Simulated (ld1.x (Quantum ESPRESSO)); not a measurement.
Pseudopotential generation for lithium (Li): TM, PBE, non-relativistic.

Input for ld1.x (Quantum ESPRESSO) 7.5:

```
&input
   title='Li', zed=3., rel=0, dft='PBE', iswitch=3,
   config='[He] 2s0 2p0',
   nld=2, rlderiv=4.55, eminld=-6.0, emaxld=5.0, deld=0.02
 /
 &inputp
   pseudotype=2, tm=.true., lloc=0,
   nlcc=.false.,
   file_pseudopw='Li.UPF', file_wfcaegen='ae.wfc', file_wfcncgen='nc.wfc', file_beta='beta', file_chi='chi'
 /
2
2P  2  1   0.00   0.00  4.20  4.20  0.0
1S  1  0   2.00   0.00  0.60  0.60  0.0
 &test
   configts(1)='1s2 2s0 2p0'
 /
```

Command:

```bash
ld1.x < Li.in > Li.out
```

Resulting log (shortened: banner, matrices, multipoles, cross overlaps and the repeated all-electron block are left out):

```
Program LD1 v.7.5
     --------------------------- All-electron run ----------------------------

     Li

     atomic number is  3.00
     dft =PBE   lsd =0 sic =0 latt =0  beta=0.20 tr2=1.0E-14
     Exchange-correlation= PBE
                           (   1   4   3   4   0   0   0)
     mesh =1017 r(mesh) =  99.62247 a.u. xmin = -7.00 dx = 0.01250
     1 Ry =  13.60569312 eV

     n l     nl                  e(Ry)          e(Ha)          e(eV)
     1 0     1S 1( 2.00)        -4.4400        -2.2200       -60.4094
     2 0     2S 1( 0.00)        -0.4992        -0.2496        -6.7914
     2 1     2P 1( 0.00)        -0.3490        -0.1745        -4.7489

     final scf error:  3.7E-15 reached in  24 iterations

     Etot =     -14.513626 Ry,      -7.256813 Ha,    -197.467948 eV

     Ekin =      14.430368 Ry,       7.215184 Ha,     196.335163 eV
     Encl =     -32.178917 Ry,     -16.089458 Ha,    -437.816465 eV
     Eh   =       6.557256 Ry,       3.278628 Ha,      89.216019 eV
     Exc  =      -3.322335 Ry,      -1.661167 Ha,     -45.202665 eV

     normalization and overlap integrals

     s(1S/1S) =  1.000000  <r> =   0.5790  <r2> =    0.4599  r(max) =   0.3593
     s(2S/2S) =  1.000000  <r> =   3.1883  <r2> =   12.1237  r(max) =   2.5254
     s(2P/2P) =  1.000000  <r> =   3.4358  <r2> =   14.6903  r(max) =   2.5254

     ------------------------ End of All-electron run ------------------------

     --------------------- Generating NC pseudopotential ---------------------

      Generating local pot.: lloc=0, matching radius rcloc =   0.6000

      Wfc   2P  rcut= 4.164  Using Troullier-Martins method

     ------------------- End of pseudopotential generation -------------------

     Computing logarithmic derivative in   4.57294
     Computing logarithmic derivative in   4.57294
     Computing the partial wave expansion
       no projector for channel:   0
     R is outside the sphere for l=    1 j= 0.00

     ---------------------- Testing the pseudopotential ----------------------

     Li

     atomic number is  3.00   valence charge is  3.00
     dft =PBE   lsd =0 sic =0 latt =0  beta=0.20 tr2=1.0E-14
     mesh =1017 r(mesh) =  99.62247 xmin = -7.00 dx = 0.01250

     n l     nl             e AE (Ry)        e PS (Ry)    De AE-PS (Ry)
     1 0     1S   1( 2.00)       -4.44001       -4.44001       -0.00000
     2 0     2S   1( 0.00)       -0.49916       -0.49820       -0.00096
     2 1     2P   1( 0.00)       -0.34904       -0.34904       -0.00000

     eps = 3.7E-15  iter = 17

     Etot =     -14.513626 Ry,      -7.256813 Ha,    -197.467948 eV
     Etotps =   -14.465057 Ry,      -7.232529 Ha,    -196.807127 eV

     Ekin =      13.403590 Ry,       6.701795 Ha,     182.365133 eV
     Encl =     -31.089100 Ry,     -15.544550 Ha,    -422.988750 eV
     Ehrt =       6.501915 Ry,       3.250957 Ha,      88.463055 eV
     Ecxc =      -3.281462 Ry,      -1.640731 Ha,     -44.646565 eV

     ---------------------- End of pseudopotential test ----------------------
```

Generation and configuration tests took about 0.46 s on one core of a shared server CPU.

Transferability test of the new file with ld1.x, input:

```
&input
   title='Li', zed=3., rel=0, dft='PBE', iswitch=2,
   config='[He] 2s0 2p0'
 /
 &test
   file_pseudo='Li.UPF', nconf=5,
   configts(1)='1s2 2s0 2p0',
   configts(2)='1s2 2s1 2p0',
   configts(3)='1s2 2s0.5 2p0',
   configts(4)='1s2 2s0 2p1',
   configts(5)='1s1 2s1 2p0'
 /
```

```bash
ld1.x < Li.test.in > Li.test.out
```

Pseudopotential blocks of its output, shortened (energy terms left out; the distinct warnings before each block abridged to one line each):

```
     ---------------------- Testing the pseudopotential ----------------------

     n l     nl             e AE (Ry)        e PS (Ry)    De AE-PS (Ry)
     1 0     1S   1( 2.00)       -4.44001       -4.44001       -0.00000
     2 0     2S   1( 0.00)       -0.49916       -0.49820       -0.00096
     2 1     2P   1( 0.00)       -0.34904       -0.34904       -0.00000

     eps = 3.4E-15  iter = 17

     Etot =     -14.513627 Ry,      -7.256813 Ha,    -197.467953 eV
     Etotps =   -14.465057 Ry,      -7.232529 Ha,    -196.807127 eV

     ---------------------- End of pseudopotential test ----------------------

          Warning: n=2, l=1 expected 0 nodes, found 1
     ---------------------- Testing the pseudopotential ----------------------

     n l     nl             e AE (Ry)        e PS (Ry)    De AE-PS (Ry)
     1 0     1S   1( 2.00)       -3.81092       -3.81234        0.00142
     2 0     2S   1( 1.00)       -0.21124       -0.21108       -0.00016
     2 1     2P   1( 0.00)       -0.08013       -0.08013        0.00000

     eps = 9.5E-15  iter = 23

     Etot =     -14.902896 Ry,      -7.451448 Ha,    -202.764226 eV
     Etotps =   -14.853900 Ry,      -7.426950 Ha,    -202.097611 eV
     dEtot_ae =      -0.389269 Ry
     dEtot_ps =      -0.388843 Ry,   Delta E=      -0.000425 Ry

     ---------------------- End of pseudopotential test ----------------------

          ---------------------- Testing the pseudopotential ----------------------

     n l     nl             e AE (Ry)        e PS (Ry)    De AE-PS (Ry)
     1 0     1S   1( 2.00)       -4.09784       -4.09874        0.00090
     2 0     2S   1( 0.50)       -0.39268       -0.39229       -0.00038
     2 1     2P   1( 0.00)       -0.24583       -0.24583        0.00000

     eps = 5.0E-15  iter = 19

     Etot =     -14.752332 Ry,      -7.376166 Ha,    -200.715703 eV
     Etotps =   -14.703467 Ry,      -7.351734 Ha,    -200.050862 eV
     dEtot_ae =      -0.238705 Ry
     dEtot_ps =      -0.238410 Ry,   Delta E=      -0.000295 Ry

     ---------------------- End of pseudopotential test ----------------------

          BEWARE! Errors in PS-KS equations
     ---------------------- Testing the pseudopotential ----------------------

     n l     nl             e AE (Ry)        e PS (Ry)    De AE-PS (Ry)
     1 0     1S   1( 2.00)       -3.92148       -4.44001        0.51852  !
     2 0     2S   1( 0.00)       -0.24597       -0.31976        0.07379  !
     2 1     2P   1( 1.00)       -0.11492       -0.11492        0.00000

     eps = 5.8E-16  iter = 12

     Etot =     -14.771576 Ry,      -7.385788 Ha,    -200.977529 eV
     Etotps =   -14.579980 Ry,      -7.289990 Ha,    -198.370729 eV
     dEtot_ae =      -0.257949 Ry
     dEtot_ps =      -0.114923 Ry,   Delta E=      -0.143026 Ry

     ---------------------- End of pseudopotential test ----------------------

          ---------------------- Testing the pseudopotential ----------------------

     n l     nl             e AE (Ry)        e PS (Ry)    De AE-PS (Ry)
     1 0     1S   1( 1.00)       -6.31887       -6.30749       -0.01138  !
     2 0     2S   1( 1.00)       -0.91133       -0.90841       -0.00292
     2 1     2P   1( 0.00)       -0.74329       -0.74329        0.00000

     eps = 9.1E-15  iter = 20

     Etot =      -9.875475 Ry,      -4.937738 Ha,    -134.362684 eV
     Etotps =    -9.829731 Ry,      -4.914865 Ha,    -133.740298 eV
     dEtot_ae =       4.638152 Ry
     dEtot_ps =       4.635326 Ry,   Delta E=       0.002825 Ry

     ---------------------- End of pseudopotential test ----------------------
```
